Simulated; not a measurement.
Problem. Calculated with a radial shooting solver on a logarithmic mesh with Libxc functionals: Dirac Kohn-Sham, PBE, spin-unpolarised, spherical densities, finite nucleus; open shells fill j = l - 1/2 first; Fermi nuclear charge, rms radius of each element as measured or else 0.836 A^(1/3) + 0.57 fm. Each species is in its NIST ground configuration. Rank Te+, S+, Se+, Po+, O+ by mean radius of the outermost orbital (bohr), largest first.

Solution. Po+ 2.74, Te+ 2.52, Se+ 2.14, S+ 1.90, O+ 1.11.

Cost: 10 timed runs behind this took 0.04 to 0.17 s of wall time each (median 0.095 s), on one thread (processor not recorded).
